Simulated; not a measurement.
Input file for the program: SC-NEVPT2 on CASSCF(2,2)/cc-pV(T+d)Z on AlH5O2 (SMILES O.[OH][AlH2]), a point of a bond scan (R = 4.277 Å). Files ending in .json are basis or fitting sets from the Basis Set Exchange.

Input:
```yaml
crystal:
  periodic: [false, false, false]
  atoms:
    - {symbol: Al, position_ang: [0.63692755, -0.33807425, -0.21650134]}
    - {symbol: H, position_ang: [2.10747809, -3.78367272, 1.84601068]}
    - {symbol: H, position_ang: [1.63708861, 0.67314437, -0.92459902]}
    - {symbol: O, position_ang: [-0.97879255, -0.43238693, -0.86834801]}
    - {symbol: H, position_ang: [-1.40640006, -1.25386387, -1.10928588]}
    - {symbol: O, position_ang: [-0.12701361, 0.91550239, 1.16270811]}
    - {symbol: H, position_ang: [-1.04335860, 0.90073738, 0.82909523]}
    - {symbol: H, position_ang: [0.19748522, 1.82424557, 1.11703438]}
basis:
  gaussian:
    orbitals: cc-pV_T+d_Z.json
    pivot_positions_ang: [[0.63692755, -0.33807425, -0.21650134], [2.10747809, -3.78367272, 1.84601068], [1.63708861, 0.67314437, -0.92459902], [-0.97879255, -0.43238693, -0.86834801], [-1.40640006, -1.25386387, -1.10928588], [-0.12701361, 0.91550239, 1.16270811], [-1.04335860, 0.90073738, 0.82909523], [0.19748522, 1.82424557, 1.11703438]]
magnetization: {spin_polarized: false}
correlation: {method: sc_nevpt2, electrons: outside_noble_gas, active_space: {window: {electrons: 2, orbitals: 2}}}
output: {orbitals: {seedname: ./end}}
```

The log:

```
WARN dft: RAYON_NUM_THREADS=1 ignored (pool sized by the plan → 1); use --threads N
Functional definition: HF
integrals: 0.16 GiB planned
1132 factors; integrals over basis functions are off by at most 4.0e-4 eV
mean field: 0.44 GiB planned
mean field evaluation 1: about -10729.4003 eV, gradient 4.6e1 eV
mean field evaluation 2: about -10729.4709 eV, gradient 4.6e1 eV
mean field evaluation 4: about -10734.6059 eV, gradient 3.3e0 eV
mean field evaluation 8: about -10734.6675 eV, gradient 3.8e-1 eV
mean field -10734.66806677 eV, -394.4917752345 hartree, gradient 8.7e-6 eV, S^2 0.000000; 0 other end points of the search recorded, 0 dependent functions left out; unrestricted orbitals would lower it
reference -10734.66806677 eV, -394.4917752345 hartree; 17, 17 occupied and 152, 152 virtual orbitals, 1132 factors
configuration interaction: 0.28 GiB planned
configuration interaction: 0.00 GiB planned
state -10737.22609136 eV, -394.5857809041 hartree
state -10737.22609136 eV, -394.5857809041 hartree; corrected -10752.87264210 eV, -395.1607810384 hartree
Total energy: -10752.87264210 eV, -395.1607810384 hartree
```

The run converged.

Cost: around 12 core-seconds (rough).
